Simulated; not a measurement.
The numbers below are computed, except where a source is named.
Coulomb parameter of the 3d shell of the cobalt ion Co2+ in the model configuration [Ar] 3d6 4s1, as a second difference U = [E(n + 1) + E(n - 1) - 2 E(n)] / (1)^2 with all orbitals relaxed. "Bare": the charge of the atom changes with n. "Screened": the 4s shell takes up the change at fixed total charge, which measures U(3d,3d) + U(4s,4s) - 2 U(3d,4s). Level of theory: Dirac Kohn-Sham, BLYP, spin-unpolarised, spherical densities, finite nucleus; open shells are shared between the two j in proportion to 2j + 1; Fermi nuclear charge, rms radius 3.7875 fm (a radial shooting solver on a logarithmic mesh with Libxc functionals). Estimate both.

Answer. U(bare) = 17.974 eV, U(screened by 4s) = 4.645 eV.

Time and hardware: 5 timed runs behind this took 0.09 to 0.1 s of wall time each (median 0.09 s), on one thread (processor not recorded).
